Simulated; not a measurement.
Program: an electronic-structure code. Geometries: PBE0-D4/def2-TZVP. ΔE: electronic, gas phase. CCSD(T)/CBS is the MP2 limit (def2-TZVPP, def2-QZVPP) plus CCSD(T) − MP2 in def2-TZVPP, frozen cores. DFT in def2-TZVPP. B3LYP here is the variant with VWN-RPA as its local correlation; programs differ in this. One conformer a species, not always the lowest.

`C=C([SiH3])S` + `N[Si](N)(O)[SiH3]` → `C=C(S)[SiH2][SiH3]` + `N[SiH](N)O`  (redistribution)

`C=C([SiH3])S`:

Z-matrix (Å, degrees):
```
Si
C 1 1.875
H 1 1.486 2 110.3
H 1 1.486 2 110.3 3 -119.6
H 1 1.484 2 107.7 3 120.2
S 2 1.752 1 115.0 3 59.6
C 2 1.334 1 120.2 3 -120.5
H 6 1.346 2 97.9 1 179.9
H 7 1.084 2 120.6 1 0.0
H 7 1.087 2 122.6 1 -180.0
```

`N[Si](N)(O)[SiH3]`:

Z-matrix (Å, degrees):
```
Si
N 1 1.709
O 1 1.651 2 118.7
N 1 1.719 2 103.8 3 117.8
Si 1 2.344 2 107.5 3 -116.0
H 2 1.006 1 121.6 3 75.1
H 2 1.008 1 121.2 3 -77.4
H 3 0.960 1 116.5 2 63.4
H 4 1.008 1 119.4 2 48.1
H 4 1.008 1 119.2 2 -170.2
H 5 1.491 1 110.2 2 -66.8
H 5 1.491 1 111.9 2 52.6
H 5 1.489 1 111.3 2 173.6
```

`C=C(S)[SiH2][SiH3]`:

Cartesian coordinates in Å:
```
C 0.312 0.864 2.002
C 0.076 0.927 0.690
S 0.804 2.086 -0.404
Si -1.061 -0.315 -0.140
Si 0.129 -1.582 -1.710
H -0.175 0.113 2.615
H 0.988 1.547 2.509
H 1.569 2.735 0.493
H -1.622 -1.182 0.929
H -2.174 0.397 -0.826
H 1.304 -2.222 -1.062
H -0.749 -2.647 -2.271
H 0.600 -0.719 -2.825
```

`N[SiH](N)O`:

Z-matrix (Å, degrees):
```
Si
N 1 1.706
O 1 1.648 2 119.3
N 1 1.713 2 104.7 3 119.0
H 1 1.482 2 106.1 3 -114.4
H 2 1.007 1 121.6 3 -73.1
H 2 1.006 1 120.9 3 78.5
H 3 0.959 1 116.3 2 67.1
H 4 1.007 1 119.8 2 -170.5
H 4 1.007 1 119.6 2 45.7
```

```csv
level,ΔE (kJ/mol),difference from CCSD(T)/CBS
r2SCAN-D4,-12.2,0.9
B3LYP-D4,-10.5,2.6
ωB97M-V,-11.7,1.4
B2PLYP,-11.8,1.3
PBE,-10.5,2.6
r2SCAN,-12.1,1.0
PBE0,-12.1,1.0
HF/def2-TZVPP,-12.3,0.8
MP2/def2-TZVPP,-14.3,-1.2
SCS-MP2/def2-TZVPP,-13.3,-0.2
CCSD/def2-TZVPP,-12.9,0.2
CCSD(T)/def2-TZVPP,-12.8,0.3
HF/def2-QZVPP,-12.3,0.8
SCS-MP2/def2-QZVPP,-13.4,-0.3
MP2/CBS(def2),-14.5,-1.4
CCSD/CBS(def2),-13.1,0.0
CCSD(T)/CBS,-13.1,0
```

Largest T1 diagnostic among the species: 0.013.

CCSD(T)/CBS has its own doubt, a few kJ/mol and more with outer-core shells, so smaller differences from it don't rank the levels.

Wall times of runs on species here (10 to 13 atoms): PBE0-D4/def2-TZVPP single point (4 runs), 2 to 5.5 s each on 2 to 4 threads, plus one NVIDIA H100 GPU for one of the runs; B97M-V/def2-TZVPP single point (2 runs), 12 to 14 s each on 2 threads; MP2/def2-QZVPP single point (4 runs), 3.1 to 46 s each on 2 to 4 threads, plus one NVIDIA H100 GPU for one of the runs; PBE0-D4/def2-TZVP vibrational analysis (2 runs), 2.7 to 2.9 min each on 2 threads. They ran on various AMD EPYC and Arm Neoverse processors (where recorded). Some hosts and some GPUs were shared, and the program was a development build.
